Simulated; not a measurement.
The numbers below are computed, except where a source is named.
Problem. Level of theory: scalar-relativistic Kohn-Sham, PBE, spin-polarised, spherical densities, finite nucleus; open shells are filled with parallel spins first (spin-orbit coupling, left out, can overturn this in heavy ions); Fermi nuclear charge, rms radius of each element as measured or else 0.836 A^(1/3) + 0.57 fm (a radial shooting solver on a logarithmic mesh with Libxc functionals). Response by self-consistent Sternheimer equations with the Hartree and adiabatic LDA kernel, the relativistic mass of each level held fixed and spin-orbit coupling left out. For heavy and open-shell atoms this level of theory can miss by tens of per cent. Rank Al, B+, Kr3+, Gd2+, Cs3+, Fr2+, Hf, Pa (NIST ground configurations) by static dipole polarisability, largest first.

Solution. Pa 160.3, Hf 99.03, Al 66.70, Fr2+ 14.73, Gd2+ 14.26, B+ 10.53, Cs3+ 8.877, Kr3+ 5.389 bohr^3.

Run times: 8 timed runs behind this needed 0.13 to 3.4 s of wall time each (median 1.4 s), on one thread (processor not recorded).
